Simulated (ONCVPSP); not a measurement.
**Pseudopotential generation for Ir: ONCV, PBEsol, scalar-relativistic.**

Input for ONCVPSP 4.0.1:

```
# ATOM AND REFERENCE CONFIGURATION
# atsym  z   nc   nv     iexc    psfile
  Ir 77.00   12    2  -116133      upf
#
#   n    l    f
    1    0    2.00
    2    0    2.00
    2    1    6.00
    3    0    2.00
    3    1    6.00
    3    2   10.00
    4    0    2.00
    4    1    6.00
    4    2   10.00
    4    3   14.00
    5    0    2.00
    5    1    6.00
    5    2    7.00
    6    0    2.00
#
# PSEUDOPOTENTIAL AND OPTIMIZATION
# lmax
    2
#
#   l,   rc,      ep,       ncon, nbas, qcut
    0    2.25    0.00    4    7    3.20
    1    2.10    0.07    4    7    3.90
    2    1.90    0.00    4    8    8.70
#
# LOCAL POTENTIAL
# lloc, lpopt,  rc(5),   dvloc0
    4    5    1.80   -1.00
#
# VANDERBILT-KLEINMAN-BYLANDER PROJECTORs
# l, nproj, debl
    0    2    0.70
    1    2    0.50
    2    2    0.40
#
# MODEL CORE CHARGE
# icmod, fcfact, rcfact
    1    0.60    0.00
#
# LOG DERIVATIVE ANALYSIS
# epsh1, epsh2, depsh
   -2.00    5.00    0.02
#
# OUTPUT GRID
# rlmax, drl
    6.00    0.01
#
# TEST CONFIGURATIONS
# ncnf
    4
# nvcnf
#   n    l    f
    2
    5    2    7.00
    6    0    1.00
#
    2
    5    2    7.00
    6    0    0.00
#
    2
    5    2    6.00
    6    0    0.00
#
    3
    5    2    7.00
    6    0    1.00
    6    1    1.00
#
```

Command:

```bash
oncvpsp.x < Ir.dat > Ir.out
```

The program printed (shortened: citation, most of the input echo, consistency checks and plot data are left out):

```
ONCVPSP  (Optimized Norm-Conservinng Vanderbilt PSeudopotential)
scalar-relativistic version 4.0.1

#   n    l    f        energy (Ha)
    1    0    2.00    -2.7970429E+03
    2    0    2.00    -4.8930546E+02
    2    1    6.00    -4.2508556E+02
    3    0    2.00    -1.1443757E+02
    3    1    6.00    -9.5663815E+01
    3    2   10.00    -7.5004539E+01
    4    0    2.00    -2.4400837E+01
    4    1    6.00    -1.8244058E+01
    4    2   10.00    -1.0687708E+01
    4    3   14.00    -2.2873270E+00
    5    0    2.00    -3.6028296E+00
    5    1    6.00    -2.0109442E+00
    5    2    7.00    -2.6371846E-01
    6    0    2.00    -2.3428292E-01

Reference configufation results
  iterations    27
  all-electron total energy (Ha)   -1.78225031D+04

Begin loop to  construct optimized pseudo wave functions
and semi-local pseudopoentials for all angular momenta

   Wellstate for l =  0  n =  7
     eigenvalue =   0.4657
     asymptotic potential =   0.9657
     half-point radius =  5.2927

Calculating optimized projector #   1

 for l=   0

    Fraction of norm inside rc  0.293429
    Optimizing pswf for qcut=   3.21 a_B^-1,  ecut=   5.14 Ha
    Residual kinetic energy error=  2.03D-04 Ha
 ERROR pspot:  first pseudo wave function has node,          program will stop
 ERROR pspot: try changing psp parameters for this l
```

The run stopped because the optimised pseudo-wave of the first projector has a node, so the radial equation cannot be inverted for a potential.

The run took about 0.33 s on one core of a shared server CPU.
